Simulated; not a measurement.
Program: an electronic-structure code.

Input:

```yaml
crystal:
  periodic: [false, false, false]
  atoms:
    - { symbol: Si, position_ang: [-0.544303, -0.437545, 0.135282] }
    - { symbol: O, position_ang: [-1.377048, -0.22304, 1.534738] }
    - { symbol: Si, position_ang: [-1.350749, 0.350682, 3.159198] }
    - { symbol: H, position_ang: [-2.744591, 0.684066, 3.552922] }
    - { symbol: H, position_ang: [-0.977759, -0.998037, 4.009963] }
    - { symbol: H, position_ang: [-0.326635, 1.492457, 3.611811] }
    - { symbol: F, position_ang: [1.135874, -0.467683, 0.374515] }
    - { symbol: O, position_ang: [-0.623465, 0.978674, -0.83886] }
    - { symbol: H, position_ang: [-1.033022, 1.841152, -0.451663] }
    - { symbol: "N", position_ang: [-0.816153, -1.913713, -0.828471] }
    - { symbol: C, position_ang: [-1.618471, -3.092716, -0.37513] }
    - { symbol: H, position_ang: [-2.128674, -2.891873, 0.598366] }
    - { symbol: H, position_ang: [-2.431481, -3.257229, -1.179093] }
    - { symbol: H, position_ang: [-0.988169, -3.996402, -0.242622] }
    - { symbol: C, position_ang: [-0.667978, -1.772664, -2.257225] }
    - { symbol: H, position_ang: [-1.65355, -1.865435, -2.798208] }
    - { symbol: H, position_ang: [-0.229177, -0.822639, -2.522792] }
    - { symbol: H, position_ang: [0.004583, -2.568698, -2.575842] }
basis:
  gaussian: { orbitals: "6-31G" }
hamiltonian:
  xc: pbe
md:
  timestep: 2.5
  n_steps: 25
  ensemble: nve
  temperature: 700.0
  initial_velocities: maxwell_boltzmann
  seed: 748505
  masses: [{ species: Si, mass: 0.0 }]
```

Command:

```bash
$ dft run input.yaml --threads 2 --pin off --max-ram 3072MiB --backend cpu --events-out ev --progress --plain --runs-dir out
```

**Question.** Does this input run?

**Answer.** The input was rejected before any iteration.

```
Error: invalid value for `md.masses[].mass`: must be finite and > 0; got 0 u
```

Run time: the PBE/6-31G dynamics run behind this (18 atoms in its input) lasted 0.02 s of wall time on 2 threads of Arm Neoverse V2. The host was shared, so the time is rough. The program was a development build.
